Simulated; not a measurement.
`[AlH2][O]C=S` + `BN` → `B[NH][AlH2]` + `OC=S` at 700 K and 1 bar (ligand exchange at the Al–O bond).

Gas-phase electronic energies from the program, PBE0-D4/def2-TZVP geometries. CBS: MP2 limit from def2 TZ/QZ plus the TZ coupled-cluster correction, frozen cores. This one scheme is used for every species. One conformer a species, not always the lowest.

| species | CCSD(T)/CBS energy (Eh) | H − E (kJ/mol) | S (J/(mol·K)) |
| --- | --- | --- | --- |
| `[AlH2][O]C=S` | -754.82851 | 150.6 | 411.0 |
| `BN` | -81.93499 | 163.7 | 282.2 |
| `B[NH][AlH2]` | -324.56557 | 193.7 | 377.1 |
| `OC=S` | -512.17609 | 119.7 | 313.4 |

H − E and S are ideal-gas, rigid-rotor, harmonic terms from PBE0-D4/def2-TZVP, for one conformer and one mirror image of each species. 1 Eh = 2625.50 kJ/mol, R = 8.31446 J/(mol·K).

Q: By hand: ΔE, ΔH, ΔS and ΔG.

A: ΔE = (-324.56557) + (-512.17609) − (-754.82851) − (-81.93499) = 0.02184 Eh = 57.3 kJ/mol. Δ(H − E) = 193.7 + 119.7 − 150.6 − 163.7 = -0.9, so ΔH = 56.4 kJ/mol. ΔS = 377.1 + 313.4 − 411.0 − 282.2 = -2.7 J/(mol·K). ΔG = 56.4 − 700 × (-2.7)/1000 = 58.3 kJ/mol.

Q: By hand: the equilibrium constant, and the temperature at which ΔG would vanish if ΔH and ΔS stayed fixed.

A: log₁₀ K = −ΔG/(RT ln 10) = -4.4. ΔH and −TΔS have one sign here, so there is no such temperature. One of them is within its doubt of zero, so this could turn.

The number of gas molecules stays the same, so ΔS is small and ΔH decides. A doubt of 5 kJ/mol in ΔE shifts log₁₀ K by 0.4 here. Other conformers and mirror images would add mixing entropy, several J/(mol·K) or more a flexible species. These are equilibria of isolated gas molecules and say nothing of rates. Largest T1 diagnostic: 0.018 (customary marks: 0.02 for closed shells, 0.045 for open ones).

Wall-clock times of runs on species here (5 to 8 atoms): PBE0-D4/def2-TZVP relaxation (4 runs), 3.3 to 12 s each; PBE0-D4/def2-TZVP vibrational analysis (4 runs), 9 to 48 s each. They ran on 2 threads of various AMD EPYC, Arm Neoverse and Intel Xeon processors (where recorded). Some hosts were shared, and the program was a development build.
